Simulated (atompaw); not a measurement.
# Building the PAW (atompaw) potential for Am (Z = 95) (PBE, scalar-relativistic).

```
Element                 : Am
Generator               : atompaw 4.2.0.5
Type                    : PAW
Functional              : PBE
Relativity              : scalar-relativistic
Frozen core             : [Xe] 4f14 5d10
Valence charge          : 17
Reference configuration : 5f6 6s2 6p6 6d0 7s0 7p0 (charge +3)
Partial waves           : 6s (bound): rc 2.55 bohr; 7s (bound, empty): rc 3.00 bohr; 6p (bound): rc 3.00 bohr; 7p (bound, empty): rc 3.00 bohr; 6d (bound, empty): rc 3.00 bohr; 6d channel at 3.6 Ry: rc 3.00 bohr; 5f (bound): rc 3.00 bohr; 5f channel at 0.99 Ry: rc 3.00 bohr
Local potential         : vpsmatchnc scheme with l = 4 at 0.5 Ry, radius 2.30 bohr
Core correction         : smooth core density matched at 2.80 bohr
Augmentation charge     : sinc compensation charge, radius 2.55 bohr; PAW radius 3.00 bohr; waves and projectors: custom rrkj vanderbiltortho
```

All-electron outer shells of the reference configuration (PBE, scalar-relativistic, ld1.x):

```tsv
shell	level (eV)	outermost node (bohr)	outermost maximum (bohr)
5p	-261.12	0.39	0.67
5d	-139.34	0.41	0.75
6s	-77.75	0.73	1.26
6p	-48.71	0.83	1.50
5f	-29.55	0.41	0.95
6d	-22.95	1.00	2.08
7s	-22.94	1.61	2.92
7p	-16.47	1.98	3.61
```

Problem. Estimate the cutoffs (Ry, on a coarse ladder) from which the occupation-weighted sum of valence levels, in a spherical-Bessel basis at the reference potential, stays within 10 and 1 mRy of its value at 400 Ry.

Solution. 15 Ry and 21 Ry.

Problem. What does a ghost test show?

Solution. Ghost states, extra bound levels that the all-electron valence spectrum of the same l lacks: s at -94.2 eV, p at -29.5 eV. A true bound ghost makes a file unfit for plane-wave use.

Problem. Is the overlap operator S = 1 + Σ q|β⟩⟨β| positive definite (Bessel basis up to 400 Ry)?

Solution. Yes: its lowest eigenvalue is 0.32 (s channel).

Problem. Which valence shell sets the plane-wave cutoff?

Solution. 5f: its level needs 15 Ry to come within 1 mRy, against 10 Ry for 6s.

The atompaw run behind this took 15 s of wall time on one thread (processor not recorded).
